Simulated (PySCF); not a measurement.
**Steps of a relaxation of Eu(NC)2**

Eu(NC)2 (singlet in the valence; each metal's 4f electrons, 7 of them, lie in its core potential, out of spins and levels). PySCF 2.14.0, RKS PBE0, Eu lcecp-0-SVP with ECP53, N def2-SVP, C def2-SVP; non-relativistic Hamiltonian with scalar-relativistic core potentials where named; density fitting; no spin-orbit coupling. Origin of the start: template. Columns: position (Å) and force (eV/Å). Energies are counted from the last step; some of the 59 steps are shown. Forces carry noise of the integration grid, about 0.01 to 0.03 eV/Å.

Run from Python with OMP_NUM_THREADS=2. Where DIIS fails, smearing, a level shift and second-order steps follow.
It took 2.6 min on 2 threads of Arm Neoverse V2, on a shared host, from the converged density of the start.

```xyz
5
step 0  E = 0.288 eV
Eu    0.0000    0.0000   -0.3172     0.00    0.00    1.07
N     2.2962    0.0000    0.7104    -1.31    0.00   -0.62
C     3.3733    0.0000    1.1924     0.25    0.00    0.09
N    -2.2962    0.0000    0.7104     1.31    0.00   -0.62
C    -3.3733    0.0000    1.1924    -0.25    0.00    0.09
```

```xyz
5
step 19  E = 0.075 eV
Eu    0.0000    0.0000    0.0099     0.00    0.00    0.03
N     2.1866    0.0000    0.9270     0.31    0.00   -0.04
C     3.3673    0.0000    0.8122    -0.34    0.00    0.02
N    -2.1866    0.0000    0.9270    -0.31    0.00   -0.04
C    -3.3673    0.0000    0.8122     0.34    0.00    0.02
```

```xyz
5
step 39  E = 0.050 eV
Eu    0.0000    0.0000    0.2501     0.00    0.00    0.00
N     2.2038    0.0000    1.1361     0.25    0.00   -0.14
C     3.1932    0.0000    0.4830    -0.28    0.00    0.14
N    -2.2038    0.0000    1.1361    -0.25    0.00   -0.14
C    -3.1932    0.0000    0.4830     0.28    0.00    0.14
```

Q: Where does the relaxation end?

A: It converges at step 58 in C2v:
```xyz
5
step 58  E = 0
Eu    0.0000    0.0000    0.4291
N     2.2924    0.0000    1.3055
C     2.7634    0.0000    0.2241
N    -2.2924    0.0000    1.3055
C    -2.7634    0.0000    0.2241
```

Q: How did the contacts change?

A: 
```csv
contact,start (Å),end (Å)
Eu1–N2 (NC),2.516,2.454
Eu1–N4 (NC),2.516,2.454
```


A frequency check found unstable modes (1, the lowest at -14 cm⁻¹), so the relaxed geometry is a saddle point, or these are noise. An lcecp potential fixes the number of 4f electrons, so in runs with it no electron can move into or out of that shell.
